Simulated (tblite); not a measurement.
Compound: C5H3F2Se (doublet state).
Atom-mapped SMILES: `[F:1][CH:2]([F:3])[c:4]1[cH:5][c:6][cH:7][se:8]1` (hydrogens: H9 on C2; H10 on C5; H11 on C7)
Bond orders are those of one Lewis drawing.

Computed with GFN2-xTB (tblite), gas phase: L-BFGS steps from a force-field or distance-geometry start until the largest atomic force falls under 0.01 eV/Å.

Step 9: E = -673.2885 eV
```
atom  x, y, z in Å  |  force x, y, z in eV/Å
F1     -2.0733   -0.5726    1.5520    0.137  -0.065  -0.055
C2     -1.7310   -0.1961    0.2930    0.090   0.177  -0.062
F3     -2.3267   -1.0947   -0.5361    0.130   0.002   0.070
C4     -0.2554   -0.1151    0.0851    0.041  -0.091   0.010
C5      0.3866    1.0151   -0.3421   -0.111   0.025  -0.016
C6      1.7637    0.8227   -0.4879   -0.086  -0.082   0.050
C7      2.3095   -0.3426   -0.2224   -0.049  -0.015   0.021
Se8     0.9173   -1.5628    0.3459   -0.055   0.051  -0.018
H9     -2.1780    0.7919    0.1028   -0.190  -0.012   0.009
H10    -0.1315    1.9360   -0.5441    0.068   0.042  -0.018
H11     3.3240   -0.6792   -0.2721    0.025  -0.031   0.008
```

Step 10: E = -673.2921 eV
```
atom  x, y, z in Å  |  force x, y, z in eV/Å
F1     -2.0658   -0.5769    1.5521    0.114  -0.017  -0.076
C2     -1.7295   -0.1929    0.2930    0.071   0.107  -0.066
F3     -2.3201   -1.0973   -0.5352    0.102   0.039   0.073
C4     -0.2545   -0.1164    0.0836   -0.026   0.045   0.001
C5      0.3841    1.0168   -0.3426   -0.083   0.019  -0.017
C6      1.7600    0.8216   -0.4865   -0.001  -0.045   0.023
C7      2.3070   -0.3445   -0.2211   -0.059   0.025   0.011
Se8     0.9171   -1.5580    0.3443   -0.071  -0.066   0.016
H9     -2.1816    0.7955    0.1015   -0.149  -0.102   0.041
H10    -0.1319    1.9396   -0.5451    0.073   0.006  -0.008
H11     3.3204   -0.6846   -0.2699    0.029  -0.010   0.003
```

**Question.** Estimate the geometry and energy of step 11. (The exact step hangs on the optimiser's Hessian estimate; all steps are aligned on step 10, rigid shifts and turns removed.)

**Answer.** E = -673.2949 eV, largest force 0.173 eV/Å
```
atom  x, y, z in Å  |  force x, y, z in eV/Å
F1     -2.0584   -0.5802    1.5506    0.094   0.015  -0.053
C2     -1.7271   -0.1890    0.2920    0.023   0.018  -0.036
F3     -2.3136   -1.0984   -0.5333    0.067   0.035   0.033
C4     -0.2539   -0.1164    0.0825   -0.073   0.113  -0.004
C5      0.3813    1.0177   -0.3432   -0.005   0.044  -0.029
C6      1.7569    0.8201   -0.4850    0.052   0.001  -0.003
C7      2.3047   -0.3457   -0.2200   -0.021   0.017   0.006
Se8     0.9154   -1.5561    0.3435   -0.080  -0.128   0.036
H9     -2.1875    0.7963    0.1013   -0.112  -0.121   0.052
H10    -0.1308    1.9426   -0.5461    0.061  -0.009  -0.004
H11     3.3184   -0.6883   -0.2684   -0.007   0.014   0.002
```

The energy changes by -0.0027 eV. The first-order estimate −F·Δx gives -0.0038 eV and the mean of the old and new forces, exact on a quadratic surface, -0.0027 eV. The step makes an angle of 47° with the force vector and moves no atom by more than 0.008 Å.

What follows is the cost of the whole relaxation. Hardware: one thread of an Arm Neoverse V1, no GPU, shared host. Cost: 0.15 s wall.
